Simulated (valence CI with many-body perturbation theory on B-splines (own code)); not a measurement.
# Db34+: key properties

Calculated by relativistic CI+MBPT: three valence electrons over a frozen Dirac-Fock core [Xe] 4f14, radial functions for each j: 9 s, 9 p, 10 d, 8 f, 5 g, 3 h, 1 i, with the one-electron correlation potential Σ1 (screened to all orders), the two-electron term Σ2, the three-electron term Σ3, Breit, model QED; selected single and double excitations, second order for the rest (own B-spline code, finite nucleus).

The last digits are not significant, and no measured levels were compared; by estimate large intervals hold to a few tenths of a per cent, small ones and those within an open d or f shell to about a per cent. Only levels of the ground parity were solved; by the run's estimate the other parity begins above the list, which can be wrong where configurations are misplaced.

Levels are named by their leading jj configuration (3d3/2^4 stands for four electrons in 3d with j = 3/2), which in mixed levels can hold well under half, so a name can repeat and another be missing.

Rates and lifetimes use the calculated energies. Strong lines usually hold to 10 to 20 %, long lifetimes can be off by a factor of two.

**Question.** What is the ground level?

**Answer.** (5d3/2^3) J=3/2, composition 42 % 5d³ ⁴F + 41 % 5d³ ²D + 12 % 5d³ ²P, g = 0.743.

**Question.** How well does LS coupling describe the low levels?

**Answer.** Among the lowest 19 levels the leading LS term, summed over configurations, holds 57 % on average. For single configurations the figures are 57 % in LS and 99 % in jj coupling. Terms mix most in the J = 3/2 level at 208640 cm⁻¹, where the leading one holds 38 %.

**Question.** What is the ionisation energy?

**Answer.** 1128.3 eV; NIST lists 1126 ± 5 eV (theoretical).

**Question.** Name the longest-lived excited levels whose lifetime is computed, and their main decay.

**Answer.** (5d3/2^2 5d5/2) J=9/2 at 221290 cm⁻¹ lives 9380 s, mostly by E2 to (5d3/2^2 5d5/2) J=5/2.

Run time: the calculation behind this took 70 s on one thread of Arm Neoverse V2. The host was shared with other jobs, which can slow a run.
